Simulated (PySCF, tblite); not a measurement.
Isomers of C3H8O3SSi, one GFN2-xTB conformer each. Single-point energies are computed at PBE0/pcSseg-1 (PySCF, gas phase, no added dispersion term), electronic only.

| SMILES | GFN2-xTB relative energy (kcal/mol) |
| --- | --- |
| C[S@@](=O)CC(=O)O[SiH3] | 42.4 |
| CO[Si@@H](OC=O)SC | 0.0 |

Conformers: `[CH3:1][S@@:2](=[O:3])[CH2:4][C:5](=[O:6])[O:7][SiH3:8]` with C1–S2–C4–C5 60°, S2–C4–C5–O6 -113°, C4–C5–O7–Si8 -177°; `[CH3:1][O:2][Si@@H:3]([O:4][CH:5]=[O:6])[S:7][CH3:8]` with C1–O2–Si3–O4 76°, O2–Si3–O4–C5 -58°, Si3–O4–C5–O6 -1°, O2–Si3–S7–C8 53°.

Task: What does PBE0/pcSseg-1 give for the same structures?

Result: 
```csv
SMILES,PBE0/pcSseg-1 E (Eh),PBE0/pcSseg-1 (kcal/mol),GFN2-xTB (kcal/mol),point group
CO[Si@@H](OC=O)SC,-1031.88958,0.0,0.0,C1
C[S@@](=O)CC(=O)O[SiH3],-1031.76950,75.4,42.4,C1
```

Both levels put the same isomer lowest. As drawn, the higher has an S=O bond, which the lower lacks.

Task: Which frontier levels, dipoles and rotational constants go with these structures?

Result: 
| SMILES | HOMO (eV, PBE0/pcSseg-1) | LUMO (eV) | dipole (D) | A, B, C (MHz) |
| --- | --- | --- | --- | --- |
| CO[Si@@H](OC=O)SC | -7.02 | -0.29 | 1.53 | 2386, 989.2, 735.7 |
| C[S@@](=O)CC(=O)O[SiH3] | -6.98 | -0.86 | 3.11 | 3036, 748.6, 723.8 |

Task: What happens when harmonic zero-point energies from GFN2-xTB frequencies are added?

Result: 
```json
{"SMILES": "CO[Si@@H](OC=O)SC", "ZPE (kcal/mol)": "70.4", "electronic (kcal/mol)": "0.0", "with ZPE (kcal/mol)": "0.0"}
{"SMILES": "C[S@@](=O)CC(=O)O[SiH3]", "ZPE (kcal/mol)": "66.4", "electronic (kcal/mol)": "75.4", "with ZPE (kcal/mol)": "71.4"}
```

The zero-point energies span 4.0 kcal/mol. The order is unchanged.

Wall time of the runs with 16 atoms in the input: PBE0/pcSseg-1 NMR shielding in PySCF (2 runs), 40 to 56 s each. They ran on one thread of Arm Neoverse N1 or Intel Xeon Platinum 8259CL. Each time covers all that its run computed. The hosts were shared, so the times are rough.
